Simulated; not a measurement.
A CCSD(T) single point on C$_{2}$H$_{6}$F$_{2}$OSi (`CC[Si](O)(F)F`).

```yaml
crystal:
  periodic: [false, false, false]
  atoms:
    - {symbol: C, position_ang: [-0.286550, -0.949829, 1.268998]}
    - {symbol: C, position_ang: [0.705656, -0.564449, 0.171533]}
    - {symbol: Si, position_ang: [0.204406, 0.911159, -0.802270]}
    - {symbol: O, position_ang: [-1.216645, 0.632001, -1.532470]}
    - {symbol: F, position_ang: [1.309284, 1.290281, -1.881042]}
    - {symbol: F, position_ang: [0.085843, 2.200340, 0.123321]}
    - {symbol: H, position_ang: [0.057829, -1.828105, 1.818898]}
    - {symbol: H, position_ang: [-1.268103, -1.181869, 0.851025]}
    - {symbol: H, position_ang: [-0.418276, -0.139555, 1.989450]}
    - {symbol: H, position_ang: [1.693967, -0.359665, 0.596933]}
    - {symbol: H, position_ang: [0.845555, -1.393332, -0.530530]}
    - {symbol: H, position_ang: [-1.635965, 1.328021, -2.039946]}
basis:
  gaussian: {orbitals: def2-TZVPP}
correlation: {method: ccsd_t}
output: {orbitals: {seedname: orbitals}}
```

```sh
$ dft run in.yaml --threads 4 --pin off --events-out ev --progress --plain --max-ram 10444MiB
```

The program prints (abridged):

```
Functional definition: HF
1694 factors; integrals over basis functions are off by at most 9.2e-4 eV
mean field evaluation 1: about -17472.5939 eV, gradient 5.2e1 eV
mean field evaluation 2: about -17472.8305 eV, gradient 5.2e1 eV
mean field evaluation 4: about -17477.6694 eV, gradient 3.7e0 eV
mean field evaluation 8: about -17477.7343 eV, gradient 2.6e-1 eV
mean field -17477.73456125 eV, -642.2948982920 hartree, gradient 2.0e-6 eV, S^2 0.000000; 0 other end points of the search recorded, 0 dependent functions left out
10 core orbitals not correlated: weight in the atoms' cores, before any rotation towards them, 1.000 or more for the frozen orbitals, at most 0.000 for the correlated occupied ones
reference -17477.73456125 eV, -642.2948982920 hartree; 19, 19 occupied and 252, 252 virtual orbitals, 1694 factors
second order -32.75223232 eV of doubles, -0.00000000 eV of singles
cycle   1  -32.82001675 eV  change   -6.8e-2 eV  update   1.1e-1
cycle   2  -33.45865691 eV  change   -6.4e-1 eV  update   2.9e-2
cycle   3  -33.60221881 eV  change   -1.4e-1 eV  update   1.4e-2
cycle   4  -33.58766503 eV  change    1.5e-2 eV  update   2.8e-3
cycle   5  -33.58651866 eV  change    1.1e-3 eV  update   1.1e-3
cycle   6  -33.58721798 eV  change   -7.0e-4 eV  update   2.9e-4
cycle   7  -33.58707696 eV  change    1.4e-4 eV  update   1.0e-4
cycle   8  -33.58701517 eV  change    6.2e-5 eV  update   2.7e-5
cycle   9  -33.58701862 eV  change   -3.4e-6 eV  update   9.9e-6
perturbative correction -1.10071811 eV, -0.0404506443 hartree
Total energy: -17512.42229797 eV, -643.5696491044 hartree
```

It took 6 min on 4 threads of an Arm Neoverse V2 on a shared host, with 8.7 GiB of host memory at the peak.

MP2 recovers 94.4 % of the CCSD(T) correlation energy and the triples give 3.2 %; T1 = 0.0107.
